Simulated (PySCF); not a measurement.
A series of related molecules.

All values: PBE0/pcSseg-1 (PySCF) at GFN2-xTB geometries, gas phase, one conformer each.

(1) Rank by HOMO–LUMO gap, lowest first.
A. `C=C(C)[C@@]1(OC=O)C[SiH2]1`
B. `C=C(C)[C@]1(OCC)C[SiH2]1`
C. `C=C(C)C1(C(=C)C)C[SiH2]1`
D. `C=C[C@]1(C(=C)C)C[SiH2]1`
E. `C=C(C)[C@@]1(CF)C[SiH2]1`
F. `C=C(C)[C@]1(N([SiH3])[SiH3])C[SiH2]1`

(2) Rank by the highest Hirshfeld charge on any atom, highest value first.
A. `C=CC[C@@]1(C(=C)C)C[SiH2]1`
B. `C=C(C)[C@]1(N([SiH3])[SiH3])C[SiH2]1`
C. `C=C[C@]1(C(=C)C)C[SiH2]1`
D. `C=C(C)[C@]1(OC(F)F)C[SiH2]1`
E. `C=C(C)[C@@]1(OC=O)C[SiH2]1`

(3) Rank by HOMO energy, lowest first.
A. `C=CC[C@@]1(C(=C)C)C[SiH2]1`
B. `C=C(C)[C@@]1(C(Cl)Cl)C[SiH2]1`
C. `C=C(C)[C@]1(N([SiH3])[SiH3])C[SiH2]1`
D. `C=C(C)[C@@]1(N[SiH3])C[SiH2]1`

Answers

(1) D (5.78 eV), C (5.92 eV), F (6.09 eV), B (6.29 eV), E (6.42 eV), A (6.68 eV).

(2) B (+0.335 e), D (+0.322 e), C (+0.305 e), A (+0.295 e), E (+0.281 e).

(3) B (-6.97 eV), C (-6.59 eV), A (-6.26 eV), D (-6.00 eV).

All values together:

| SMILES | formula | μ (D) | HOMO (eV) | LUMO (eV) | lowest IAO charge (e) | highest IAO charge (e) | lowest Hirshfeld charge (e) | highest Hirshfeld charge (e) |
| --- | --- | --- | --- | --- | --- | --- | --- | --- |
| C=C(C)[C@@]1(C(Cl)Cl)C[SiH2]1 | C6H10Cl2Si | 2.76 | -6.97 | -0.43 | -0.514 (C) | +0.634 (Si) | -0.163 (C) | +0.315 (Si) |
| C=C(C)[C@@]1(CO)C[SiH2]1 | C6H12OSi | 1.82 | -6.19 | 0.00 | -0.552 (O) | +0.627 (Si) | -0.199 (O) | +0.289 (Si) |
| C=C(C)C1(C(=C)C)C[SiH2]1 | C8H14Si | 0.71 | -6.09 | -0.18 | -0.521 (C) | +0.614 (Si) | -0.167 (C) | +0.300 (Si) |
| C=C(C)[C@]1(N([SiH3])[SiH3])C[SiH2]1 | C5H15NSi3 | 0.81 | -6.59 | -0.49 | -0.769 (N) | +0.733 (Si) | -0.253 (N) | +0.335 (Si) |
| C=CC[C@@]1(C(=C)C)C[SiH2]1 | C8H14Si | 0.68 | -6.26 | -0.21 | -0.518 (C) | +0.607 (Si) | -0.165 (C) | +0.295 (Si) |
| C=C(C)[C@@]1(OC=O)C[SiH2]1 | C6H10O2Si | 1.65 | -6.93 | -0.25 | -0.542 (C) | +0.650 (Si) | -0.203 (O) | +0.281 (Si) |
| C=C(C)[C@]1(OC(F)F)C[SiH2]1 | C6H10F2OSi | 3.05 | -6.67 | -0.65 | -0.537 (C) | +0.665 (Si) | -0.173 (C) | +0.322 (Si) |
| C=C(C)[C@]1(OCC)C[SiH2]1 | C7H14OSi | 1.33 | -6.34 | -0.05 | -0.525 (C) | +0.569 (Si) | -0.173 (C) | +0.284 (Si) |
| C=C[C@]1(C(=C)C)C[SiH2]1 | C7H12Si | 0.82 | -6.16 | -0.38 | -0.512 (C) | +0.623 (Si) | -0.162 (C) | +0.305 (Si) |
| C=C(C)[C@@]1(CF)C[SiH2]1 | C6H11FSi | 1.28 | -6.58 | -0.15 | -0.523 (C) | +0.623 (Si) | -0.170 (C) | +0.298 (Si) |
| C=C(C)[C@@]1(N[SiH3])C[SiH2]1 | C5H13NSi2 | 1.07 | -6.00 | -0.25 | -0.663 (N) | +0.737 (Si) | -0.229 (N) | +0.339 (Si) |
| C=C(C)[C@@]1(C(C)=O)C[SiH2]1 | C7H12OSi | 2.78 | -6.57 | -0.74 | -0.509 (C) | +0.672 (Si) | -0.251 (O) | +0.329 (Si) |

Conformers: `[CH2:1]=[C:2]([CH3:3])[C@@:4]1([CH:5]([Cl:6])[Cl:7])[CH2:8][SiH2:9]1` with C1–C2–C4–C5 -100°, C2–C4–C5–Cl6 -70°; `[CH2:1]=[C:2]([CH3:3])[C@@:4]1([CH2:5][OH:6])[CH2:7][SiH2:8]1` with C1–C2–C4–C5 -125°, C2–C4–C5–O6 -161°, C4–C5–O6–H -176°; `[CH2:1]=[C:2]([CH3:3])[C:4]1([C:5](=[CH2:6])[CH3:7])[CH2:8][SiH2:9]1` with C1–C2–C4–C5 26°, C2–C4–C5–C6 -105°; `[CH2:1]=[C:2]([CH3:3])[C@:4]1([N:5]([SiH3:6])[SiH3:7])[CH2:8][SiH2:9]1` with C1–C2–C4–N5 126°, C2–C4–N5–Si6 -62°; `[CH2:1]=[CH:2][CH2:3][C@@:4]1([C:5](=[CH2:6])[CH3:7])[CH2:8][SiH2:9]1` with C1–C2–C3–C4 124°, C2–C3–C4–C5 -60°, C3–C4–C5–C6 128°; `[CH2:1]=[C:2]([CH3:3])[C@@:4]1([O:5][CH:6]=[O:7])[CH2:8][SiH2:9]1` with C1–C2–C4–O5 113°, C2–C4–O5–C6 -164°, C4–O5–C6–O7 0°; `[CH2:1]=[C:2]([CH3:3])[C@:4]1([O:5][CH:6]([F:7])[F:8])[CH2:9][SiH2:10]1` with C1–C2–C4–O5 161°, C2–C4–O5–C6 -78°, C4–O5–C6–F7 -108°; `[CH2:1]=[C:2]([CH3:3])[C@:4]1([O:5][CH2:6][CH3:7])[CH2:8][SiH2:9]1` with C1–C2–C4–O5 17°, C2–C4–O5–C6 74°, C4–O5–C6–C7 180°; `[CH2:1]=[CH:2][C@:3]1([C:4](=[CH2:5])[CH3:6])[CH2:7][SiH2:8]1` with C1–C2–C3–C4 168°, C2–C3–C4–C5 -108°; `[CH2:1]=[C:2]([CH3:3])[C@@:4]1([CH2:5][F:6])[CH2:7][SiH2:8]1` with C1–C2–C4–C5 -4°, C2–C4–C5–F6 -172°; `[CH2:1]=[C:2]([CH3:3])[C@@:4]1([NH:5][SiH3:6])[CH2:7][SiH2:8]1` with C1–C2–C4–N5 15°, C2–C4–N5–Si6 79°; `[CH2:1]=[C:2]([CH3:3])[C@@:4]1([C:5]([CH3:6])=[O:7])[CH2:8][SiH2:9]1` with C1–C2–C4–C5 90°, C2–C4–C5–C6 -15°.

Time and hardware: 12 timed runs behind this (PBE0/pcSseg-1 NMR shielding; inputs of 19 to 24 atoms) needed 70 s to 2.1 min of wall time each (median 91 s), on one thread of Arm Neoverse N1. The hosts were shared with other jobs.
